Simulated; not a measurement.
The numbers below are computed, except where a source is named.
Correlation energies from several functionals, in hartree. Species: Li [He] 2s1; Rf4+ [Rn] 5f14. Level of theory: non-relativistic Kohn-Sham, PBE, spin-polarised, spherical densities, point nucleus (a radial shooting solver on a logarithmic mesh with Libxc functionals). Every spin shell is full or empty, so the densities are truly spherical. Functionals are evaluated on that one density, not self-consistently.

| functional | Li | Rf4+ |
|---|---|---|
| PW92 | -0.15072 | -11.044 |
| PZ | -0.15009 | -11.058 |
| Wigner | -0.10418 | -5.4703 |
| Chachiyo | -0.14757 | -10.936 |
| PBE | -0.051003 | -6.6535 |
| PBEsol | -0.064390 | -7.3985 |
| P86 | -0.052195 | -7.4388 |
| OP (B88) | -0.061891 | -5.5863 |
| revTPSS | -0.052254 | -6.6931 |

Timing: of two timed runs behind this, the shorter took 0.1 s of wall time and the longer 0.31 s, on one thread (processor not recorded).
